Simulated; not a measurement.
Reactions of `[SiH3]S`.

Program: an electronic-structure code. Geometries: PBE0-D4/def2-TZVP. ΔE: electronic, gas phase. CBS: MP2 limit from def2 TZ/QZ plus the TZ coupled-cluster correction, frozen cores. This one scheme is used for every species, atoms too. Open shells (•) are unrestricted, without spin–orbit coupling. Spin–orbit coupling would lower the free atoms: a little for Cl. Bonds to As are less sure, by a few kJ/mol each and by 10 to 20 or more in all where they break to atoms, as the def2 sets lack core-valence functions. Scalar relativity is left out up to krypton. Each species was taken in one conformer, which may not be the lowest.

```
                                       reaction  HF/CBS(def2) (eV)  CCSD(T)/CBS(def2) (eV)
      `[SiH3]S` + `[CH3]`• → `[SiH3][S]`• + CH₄              -0.77                   -0.78
       `[SiH3]S` + `[OH]`• → `[SiH3][S]`• + H₂O              -0.86                   -1.37
             `[SiH3]S` + Cl• → `[SiH2]S`• + HCl              -0.07                   -0.53
        `[SiH3]S` + `CSBO` → `CSBO[SiH3]` + H₂S              -0.49                   -0.36
`[SiH3]S` + `C=C(S)Cl` → `C=C(Cl)S[SiH3]` + H₂S               0.08                   -0.02
  `[SiH3]S` + `O[AsH2]` → `[SiH3]O[AsH2]` + H₂S              -0.56                   -0.40
  `[SiH3]S` + `COB(O)S` → `COB(S)O[SiH3]` + H₂S              -0.49                   -0.33
          `[SiH3]S` + CH₃NH₂ → `CN[SiH3]` + H₂S               0.05                    0.11
```

Largest T1 diagnostic: 0.016, for `[SiH2]S`•.

Wall times of runs on species here (2 to 13 atoms): PBE0-D4/def2-TZVP relaxation (19 runs), 0.6 s to 1.7 min each on 2 to 4 threads, plus one NVIDIA H100 GPU for 2 of the runs; PBE0-D4/def2-TZVP vibrational analysis (16 runs), 0.8 s to 2.8 min each on 2 to 4 threads. They ran on various AMD EPYC and Arm Neoverse processors (where recorded). Some hosts and some GPUs were shared, and the program was a development build.
